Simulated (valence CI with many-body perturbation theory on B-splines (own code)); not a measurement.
# Level structure of Es XCV

Level of theory: relativistic CI+MBPT: three valence electrons over a frozen Dirac-Fock core [He], a basis of 11 s, 11 p, 9 d, 7 f, 5 g, 2 h, 1 i functions for each j, with the one-electron correlation potential Σ1 (screened to all orders), the two-electron term Σ2, the three-electron term Σ3, Breit, model QED; selected single and double excitations, second order for the rest (own B-spline code, finite nucleus).

The last digits are not significant, and no measured levels were compared; by estimate large intervals hold to a few tenths of a per cent, small ones and those within an open d or f shell to about a per cent.

Levels 91 to 111 of 111, with energies above the lowest level, (2s^2 2p1/2) J=1/2. "Leading %" is the weight of the configuration and term that name the level; weights of strongly mixed levels are sums over their largest components and can fall short. In the jj column 3d3/2^4 stands for four electrons in 3d with j = 3/2. Lifetimes count E1, E2, E3, M1 and M2 decay at the calculated energies, and are blank where another channel may lead or the interval is too uncertain; long ones can be off by a factor of two.

```
No.  Configuration  Term    J  E (× 10³ cm⁻¹)  Leading %  Lifetime   Second component      g                 Leading jj
 91       2s 2p 4p    2D  5/2          245180         43   5.14 fs   40 % 2s 2p 4p 4D  1.286     2s 2p1/2 4p3/2 (100 %)
 92       2s 2p 4p    2D  3/2          245190         39   1.36 fs   26 % 2s 2p 4p 2P  1.252     2s 2p1/2 4p3/2 (100 %)
 93       2s 2p 4p    2P  1/2          245200         45    985 as   21 % 2s 2p 4p 2S  1.370     2s 2p1/2 4p3/2 (100 %)
 94         2p2 3p   4D°  5/2          245260         51    707 as    35 % 2p2 3p 4P°  1.383   2p1/2 2p3/2 3p3/2 (99 %)
 95         2p2 3p   2P°  1/2          245300         38    707 as    29 % 2p2 3p 4P°  1.524   2p1/2 2p3/2 3p3/2 (98 %)
 96         2p2 3p   2D°  3/2          245320         50    758 as    18 % 2p2 3p 2P°  1.066   2p1/2 2p3/2 3p3/2 (96 %)
 97         2p2 3p   2F°  7/2          245340         64    720 as    33 % 2p2 3p 4D°  1.183   2p1/2 2p3/2 3p3/2 (96 %)
 98       2s 2p 4d   2F°  5/2          245370         38   1.16 fs  35 % 2s 2p 4d 4F°  0.970      2s 2p1/2 4d3/2 (99 %)
 99       2s 2p 4d   2D°  3/2          245420         28    351 as  22 % 2s 2p 4d 2P°  1.002      2s 2p1/2 4d3/2 (99 %)
100       2s 2p 4d   4D°  1/2          245450         50    303 as  43 % 2s 2p 4d 2P°  0.486      2s 2p1/2 4d3/2 (98 %)
101       2s 2p 3d   4F°  9/2          245460        100    309 fs                     1.284     2s 2p3/2 3d5/2 (100 %)
102         2p2 3p   2D°  5/2          245660         39    357 as  18 % 2s 2p 3d 2D°  1.196   2p1/2 2p3/2 3p3/2 (59 %)
103         2p2 3p   4S°  3/2          245670         34    682 as    27 % 2p2 3p 2D°  1.399   2p1/2 2p3/2 3p3/2 (97 %)
104       2s 2p 3d   4D°  7/2          245810         55    141 as  34 % 2s 2p 3d 2F°  1.264      2s 2p3/2 3d5/2 (96 %)
105         2p2 3p   2D°  5/2          245830         27    311 as  22 % 2s 2p 3d 2D°  1.232      2s 2p3/2 3d5/2 (59 %)
106         2p2 3d    4F  5/2          245910         50   1.07 fs     37 % 2p2 3d 2F  0.929   2p1/2 2p3/2 3d3/2 (97 %)
107       2s 2p 3d   2D°  3/2          245940         37    220 as  32 % 2s 2p 3d 2P°  1.174      2s 2p3/2 3d5/2 (93 %)
108         2p2 3d    4F  3/2          245950         43    427 as     25 % 2p2 3d 2P  0.909   2p1/2 2p3/2 3d3/2 (99 %)
109         2p2 3p   2P°  1/2          246000         64    403 as  22 % 2s 2p 3d 2P°  0.640   2p1/2 2p3/2 3p3/2 (73 %)
110         2p2 3d    2G  7/2          246010         56   2.56 fs     24 % 2p2 3d 2F  0.958   2p1/2 2p3/2 3d3/2 (96 %)
111         2p2 3d    4D  1/2          246060         76    643 as     16 % 2p2 3d 2P  0.296  2p1/2 2p3/2 3d3/2 (100 %)
```

Time and hardware: the calculation behind this needed 2.3 min on one thread of Arm Neoverse V2. The host was shared with other jobs, which can slow a run.
